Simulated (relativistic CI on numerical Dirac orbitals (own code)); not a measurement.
# Electric-dipole lines of At⁵⁷⁺

These numbers are calculated, not measured: Dirac-Coulomb-Breit CI, KLI orbitals optimised for each configuration, model QED (radiative potential, 1s self-energy scaled to tabulated hydrogen-like ionisation energies), unscaled Slater integrals (own radial code, finite nucleus).

Configurations in the expansion (outside the closed core [Ne]): 3s²3p⁶3d¹⁰, 3s²3p⁶3d⁹4s, 3s²3p⁶3d⁹4p, 3s²3p⁶3d⁹4d, 3s²3p⁵3d¹⁰4s, 3s²3p⁶3d⁹4f, 3s²3p⁵3d¹⁰4p, 3s²3p⁶3d⁸4s², 3s²3p⁵3d¹⁰4d, 3s²3p⁶3d⁸4s4p, 3s3p⁶3d¹⁰4s, 3s²3p⁶3d⁹5s, 3s²3p⁵3d¹⁰4f, 3s²3p⁶3d⁸4p², 3s²3p⁶3d⁸4s4d, 3s²3p⁶3d⁹5p, 3s²3p⁵3d⁹4s², 3s3p⁶3d¹⁰4p, 3s²3p⁶3d⁸4p4d, 3s²3p⁶3d⁹5d, 3s²3p⁶3d⁹5f, 3s²3p⁵3d⁹4s4p, 3s²3p⁶3d⁹5g, 3s²3p⁶3d⁸4d², 3s3p⁶3d¹⁰4d, 3s²3p⁵3d⁹4p², 3s²3p⁵3d⁹4s4d, 3s3p⁶3d¹⁰4f, 3s3p⁶3d⁹4s², 3s²3p⁵3d¹⁰5s, 3s²3p⁴3d¹⁰4s², 3s²3p⁶3d⁹6s, 3s²3p⁵3d⁹4p4d, 3s²3p⁶3d⁹6p, 3s²3p⁵3d¹⁰5p, 3s²3p⁶3d⁹6d. Levels of other configurations are missing.

```csv
λ vac (nm),Lower,Upper,A (s⁻¹),gf,Branching (%)
0.29383,3s²3p⁶3d¹⁰ ¹S0 [1],3s²3p⁶3d⁹5f ¹P°1 [163],2.71e+14,1.05e+00,90.1
0.36434,3s²3p⁶3d¹⁰ ¹S0 [1],3s²3p⁵3d¹⁰4d ¹P°1 [69],2.25e+14,1.34e+00,98.4
0.39289,3s²3p⁶3d¹⁰ ¹S0 [1],3s²3p⁶3d⁹4f ¹P°1 [59],7.63e+14,5.30e+00,99.9
0.40840,3s²3p⁶3d¹⁰ ¹S0 [1],3s²3p⁶3d⁹4f ³D°1 [51],3.83e+14,2.87e+00,99.9
0.87430,3s²3p⁶3d⁹4p ³F°4 [10],3s²3p⁶3d⁹5d ³G5 [109],1.52e+13,1.91e+00,89.5
0.93922,3s²3p⁶3d⁹4d ³G4 [19],3s²3p⁶3d⁹5f ³H°5 [122],2.78e+13,4.05e+00,92.8
0.96633,3s²3p⁶3d⁹4d ³G5 [23],3s²3p⁶3d⁹5f ³H°6 [126],3.00e+13,5.47e+00,99.4
0.96668,3s²3p⁶3d⁹4d ³G4 [34],3s²3p⁶3d⁹5f ³H°5 [160],3.00e+13,4.62e+00,99.4
0.96888,3s²3p⁶3d⁹4d ³F4 [26],3s²3p⁶3d⁹5f ³G°5 [129],2.54e+13,3.93e+00,84.6
1.0879,3s²3p⁶3d⁹4f ³H°4 [52],3s²3p⁶3d⁹5g ³I5 [166],5.26e+13,1.03e+01,97.0
1.0889,3s²3p⁶3d⁹4f ³H°5 [42],3s²3p⁶3d⁹5g ³I6 [143],5.25e+13,1.21e+01,96.7
1.0919,3s²3p⁶3d⁹4f ³F°3 [44],3s²3p⁶3d⁹5g ³G4 [147],3.62e+13,5.83e+00,66.6
1.0930,3s²3p⁶3d⁹4f ³G°4 [45],3s²3p⁶3d⁹5g ³H5 [146],4.40e+13,8.67e+00,81.3
1.0946,3s²3p⁶3d⁹4f ³G°3 [54],3s²3p⁶3d⁹5g ³H4 [168],4.67e+13,7.56e+00,86.2
1.0967,3s²3p⁶3d⁹4f ³H°6 [46],3s²3p⁶3d⁹5g ³I7 [148],5.36e+13,1.45e+01,99.8
1.0989,3s²3p⁶3d⁹4f ³H°5 [56],3s²3p⁶3d⁹5g ³I6 [170],5.35e+13,1.26e+01,99.8
1.1002,3s²3p⁶3d⁹4f ³F°3 [57],3s²3p⁶3d⁹5g ³F4 [173],4.93e+13,8.05e+00,84.6
1.1013,3s²3p⁶3d⁹4f ³F°4 [48],3s²3p⁶3d⁹5g ³G5 [153],4.41e+13,8.83e+00,82.0
1.1025,3s²3p⁶3d⁹4f ³G°4 [58],3s²3p⁶3d⁹5g ³H5 [171],4.95e+13,9.92e+00,92.4
1.1032,3s²3p⁶3d⁹4f ³G°5 [49],3s²3p⁶3d⁹5g ³H6 [152],4.79e+13,1.14e+01,89.6
1.1041,3s²3p⁶3d⁹4f ¹F°3 [50],3s²3p⁶3d⁹5g ¹G4 [151],4.14e+13,6.80e+00,76.7
2.0740,3s²3p⁶3d⁹4s ³D3 [2],3s²3p⁵3d¹⁰4s ³P°2 [27],3.00e+12,9.68e-01,86.9
3.0964,3s²3p⁶3d⁹4p ³P°2 [4],3s²3p⁶3d⁹4d ³D2 [20],1.69e+12,1.21e+00,78.7
3.1155,3s²3p⁶3d⁹4p ³F°2 [8],3s²3p⁶3d⁹4d ³G3 [31],2.14e+12,2.18e+00,98.0
3.1205,3s²3p⁶3d⁹4p ³F°3 [5],3s²3p⁶3d⁹4d ³G4 [19],2.13e+12,2.79e+00,98.1
3.5894,3s²3p⁶3d⁹4s ³D3 [2],3s²3p⁶3d⁹4p ³D°3 [13],8.45e+11,1.14e+00,56.9
3.6529,3s²3p⁶3d⁹4s ³D2 [7],3s²3p⁶3d⁹4p ³F°3 [16],1.43e+12,2.00e+00,99.9
3.6566,3s²3p⁶3d⁹4s ³D3 [2],3s²3p⁶3d⁹4p ³F°4 [10],1.42e+12,2.55e+00,100.0
3.6577,3s²3p⁶3d⁹4s ¹D2 [3],3s²3p⁶3d⁹4p ¹D°2 [11],1.12e+12,1.12e+00,80.9
5.4423,3s²3p⁶3d⁹4p ³F°4 [10],3s²3p⁶3d⁹4d ³G5 [23],5.09e+11,2.49e+00,99.9
```

Terms are leading LS components. Brackets give the number of a level in order of energy, since labels repeat. The list gives strong lines, with weight on those to low levels, without lines whose two gauges differ by over a factor of 2.5, among the lowest 400 of 2285 levels, so that lines to higher ones, which can be the strongest, are missing. Levels whose partners in the same complex of configurations lie outside the list can be far off, and so can their lines. Rates are taken at the computed energies, electric ones in the length gauge.

At this charge energies of transitions that change n are usually good to better than 1 %, and those within a shell (Δn = 0) to a few per cent.

LS names give the leading component of a level, which can be under half, so a name can repeat, a term be missing and a line seem to break the LS rules.

Run time: the calculation behind this took 6.2 s (wall time) on one thread (processor not recorded).
